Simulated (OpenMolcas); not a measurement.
Yb4+: effect of correlating more closed shells

```yaml
Program: OpenMolcas
Basis: ANO-R2 [8s6p4d3f1g]
Scalar_Hamiltonian: X2C, finite nucleus
Active_space: 12 electrons in 7 orbitals (4f)
State_averaging: 2S+1 = 3 even, 21 roots; 2S+1 = 1 even, 28 roots (27 in the spin-orbit step)
Spin-orbit_coupling: state interaction with AMFI integrals over the reference wave functions, term energies averaged over their components
```

Methods on the same reference wave functions:
A. CASSCF
B. SS-CASPT2, IPEA 0.25 Eh, imaginary shift 0.1 Eh (closed shells correlated: 5s 5p)
C. SS-CASPT2, IPEA 0.25 Eh, imaginary shift 0.1 Eh (closed shells correlated: 4d 5s 5p)

Energies in eV above 4f¹² ³H₆, the measured ground level; measured values from the list in Tchang-Brillet, Wyart, Meftah and Ait Mammar, Atoms 6, 52 (2018).

| Level | A | B | C | Measured |
| --- | --- | --- | --- | --- |
| 4f¹² ³H₆ | 0.0000 | 0.0000 | 0.0000 | 0.0000 |
| 4f¹² ³F₄ [55 %] | 0.9050 | 0.800 | 0.771 |  |
| 4f¹² ³H₅ | 1.1982 | 1.200 | 1.202 | 1.1878 |
| 4f¹² ³H₄ [57 %] | 1.8806 | 1.827 | 1.814 | 1.7860 |
| 4f¹² ³F₃ | 2.2650 | 2.096 | 2.056 | 2.0299 |
| 4f¹² ³F₂ | 2.4272 | 2.217 | 2.165 | 2.0925 |
| 4f¹² ¹G₄ [56 %] | 3.0983 | 3.068 | 3.056 | 2.9995 |
| 4f¹² ¹I₆ | 5.6072 | 5.320 | 5.182 | 4.8401 |
| 4f¹² ³P₁ | 6.1766 | 5.630 | 5.503 | 5.0934 |
| 4f¹² ³P₂ [63 %] | 6.3118 | 5.825 | 5.711 | 5.3461 |
| 4f¹² ³P₀ | 6.3696 | 5.823 | 5.696 | 4.9335 |

Deviations, from unrounded energies. A percentage is the sum of absolute deviations over the sum of measured energies, with the sign that they share, or ± where signs differ.

| Against measurement | Levels | A | B | C |
| --- | --- | --- | --- | --- |
| mean absolute deviation (cm-1) | 9 | 4500 | 2400 | 1900 |
| fine structure of the ground term (%) | 2 | +3.5 | +1.8 | +1.4 |
| other terms of the ground configuration (%) | 7 | +18.0 | +9.7 | +7.4 |

C lies closest to measurement on these levels and A furthest from it. The largest miss of C in the table is 4f¹² ³P₀, by +6200 cm-1. The ranking rests on the paired levels alone, and a cruder setting can come out closer through cancelling errors.

Between B and C the level of the table that moves most is 4f¹² ¹I₆, by 1100 cm-1 (lowest in C, highest in B).

The mean deviations of B to C differ by less than CASPT2's widest spread within a term (820 cm-1), so their order carries little weight.

From A to B the spin-free energies of the other terms of 4f¹² shown, above ³H, scale by factors of 0.84 to 0.98.

The lowest spin-free term lies below A's lowest term by 0.850 hartree in B, 1.208 hartree in C.

What an inner shell adds also hangs on whether the basis holds functions to correlate it.

Notes on single computed levels and their measured partners. Energies are in eV, with the miss, computed minus measured, in parentheses; the term weight is the lowest over the columns.

| Level | Measured | A | B | C | Term weight % | Paired by | Pair |
| --- | --- | --- | --- | --- | --- | --- | --- |
| 4f¹² ³P₁ | 5.0934 | 6.1766 (+1.0832) | 5.630 (+0.537) | 5.503 (+0.410) | 100 | name (listed term from a fit) | firm |
| 4f¹² ³P₀ | 4.9335 | 6.3696 (+1.4361) | 5.823 (+0.889) | 5.696 (+0.762) | 100 | name (listed term from a fit) | firm |

"Name" means that the configuration has one term of that name, and list and calculation one level of it with that J. These measured values were read from a digital text, not a scan. As paired, the computed order differs from the listed one for the levels of 4f¹² ³P. The spin-orbit step lacks a higher ¹S term of 4f¹², which would mix with 4f¹² ³P₀ and lower it. The pairing is firm, so the calculation misses by these amounts.

Term energies are means over components that CASPT2 splits; among the terms shown or strongly mixed into the levels shown the widest spread is 820 cm-1 (4f¹² ¹I, C). Some high roots are left out of the spin-orbit mixing, which shifts the levels that they would mix with. Some firmly paired levels miss their measured energy by over 15 % even with CASPT2 (concerns B, C). Measured partners are found by configuration, term and J, whatever the size of the miss. A level has none where the measured list used here lacks it or the names do not pair, as when under 55 % of the level is one term. A level without a partner can miss by more than the paired ones, and the real levels can be mixed otherwise than the computed ones. Only configurations of the active space appear. The table leaves out levels that lie high or whose names do not pair safely across all columns.

The term weight is that of the spin-free term in the level, not the purity of its configuration. A share in square brackets marks a mixed level and gives the weight of the term that names it, the lowest over the columns.

Time and hardware: 3 timed runs behind this took 10 to 26 s of wall time each, on one thread (processor not recorded). Launch command: `OMP_NUM_THREADS=1 MOLCAS_MEM=2252 MOLCAS_PROJECT=a pymolcas a.inp > a.log`.
